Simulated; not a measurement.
The gradient vanishes at this geometry of SbH2(CH3).

```xyz
7

Sb     0.5948     1.0302     0.7676
H      1.9046     0.8448    -0.3444
H     -0.2207     2.0718    -0.3443
C     -0.4397    -0.7617     0.0583
H     -0.4576    -0.7927    -1.0355
H      0.0830    -1.6428     0.4491
H     -1.4642    -0.7495     0.4491
```
Charge 0, spin multiplicity 1.

### Question
A frequency calculation with PBE-D3(BJ)/def2-TZVP with def2 ECPs, restricted follows. What does it show?

### Answer
Minimum. Vibrational wavenumbers (cm⁻¹): 144, 487, 532, 554, 798, 805, 825, 1184, 1412, 1414, 1868, 1876, 2999, 3089, 3107. The finite-difference Hessian keeps the D3 coordination weights fixed.
